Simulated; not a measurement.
F III, configuration 1s1 2s2 2p3 3p1 (not the ground configuration). Calculated with a radial shooting solver on a logarithmic mesh with Libxc functionals: non-relativistic Kohn-Sham, Wu-Cohen GGA, spin-polarised, spherical densities, point nucleus; open shells are filled with parallel spins first.

Local quantities along the radius. ELF = 1/(1 + alpha^2) is the electron localisation function; alpha = (tau - tau_W)/tau_unif compares the Pauli kinetic energy density with that of the uniform gas (summed over spins); s = |grad rho|/(2 (3 pi^2)^(1/3) rho^(4/3)) is the reduced gradient; -r V(r) is the screened charge that the Kohn-Sham potential of spin up presents (atomic units).

r (bohr)    ELF    alpha       s  -r V(r)
0.007019  1.000  0.01123  0.4764    8.955
0.007914  1.000  0.01148  0.4790    8.945
0.008923  1.000  0.01176  0.4820    8.934
0.009981  1.000  0.01207  0.4852    8.923
0.01125   1.000  0.01245  0.4890    8.909
0.01269   1.000  0.01289  0.4933    8.893
0.01419   1.000  0.01337  0.4978    8.876
0.016     1.000  0.01397  0.5034    8.856
0.01804   1.000  0.01469  0.5097    8.833
0.02018   1.000  0.01548  0.5164    8.808
0.02275   1.000  0.01648  0.5245    8.779
0.02565   1.000  0.01770  0.5338    8.745
0.02869   1.000  0.01908  0.5437    8.710
0.03235   1.000  0.02088  0.5559    8.667
0.03648   0.999  0.02312  0.5698    8.619
0.0408    0.999  0.02573  0.5848    8.568
0.046     0.999  0.02927  0.6032    8.507
0.05186   0.999  0.03386  0.6245    8.438
0.05801   0.998  0.03945  0.6475    8.366
0.06541   0.998  0.04743  0.6759    8.280
0.07375   0.997  0.05835  0.7090    8.184
0.08249   0.995  0.07246  0.7447    8.085
0.093     0.991  0.09392  0.7887    7.968
0.1049    0.985   0.1255  0.8393    7.838
0.1173    0.972   0.1691  0.8924    7.705
0.1322    0.946   0.2400  0.9543    7.550
0.1491    0.891   0.3502   1.018    7.380
0.1668    0.796   0.5068   1.069    7.208
0.188     0.638   0.7540   1.101    7.008
0.212     0.457    1.090   1.080    6.794
0.2371    0.325    1.440  0.9856    6.580
0.2674    0.252    1.725  0.8000    6.332
0.3015    0.245    1.756  0.5734    6.072
0.3372    0.298    1.536  0.3971    5.843
0.3802    0.417    1.181  0.2950    5.610
0.4286    0.574   0.8613  0.2789    5.365
0.4794    0.705   0.6474  0.3157    5.128
0.5406    0.799   0.5009  0.3863    4.870
0.6095    0.853   0.4149  0.4755    4.608
0.6817    0.879   0.3716  0.5726    4.367
0.7686    0.888   0.3552  0.6946    4.118
0.8667    0.880   0.3695  0.8420    3.885
0.9694    0.848   0.4226   1.011    3.683
1.093     0.759   0.5639   1.234    3.485
1.232     0.547   0.9099   1.495    3.297
1.378     0.271    1.641   1.720    3.127
1.554     0.100    3.006   1.797    2.965
1.752     0.059    3.987   1.537    2.846
1.96      0.080    3.399   1.126    2.779
2.21      0.171    2.202  0.8808    2.786
2.491     0.311    1.490  0.9401    2.779
2.787     0.397    1.232   1.178    2.743
3.142     0.410    1.200   1.577    2.685
3.543     0.356    1.346   2.151    2.581
3.963     0.266    1.663   2.892    2.446
4.468     0.159    2.301   4.025    2.396
5.037     0.074    3.525   5.854    2.413
5.634     0.028    5.839   8.772    2.378
6.353     0.008    11.44   14.38    2.292
7.163     0.001    26.06   25.19    2.200
8.012     0.000    65.30   45.52    2.129

On this mesh the ELF has minima near r = 0.30, 1.8 bohr, which separate the shells, and maxima near 0.77 (0.89), 3.1 (0.41).

Time and hardware: the run behind this took 0.09 s of wall time on one thread (processor not recorded).
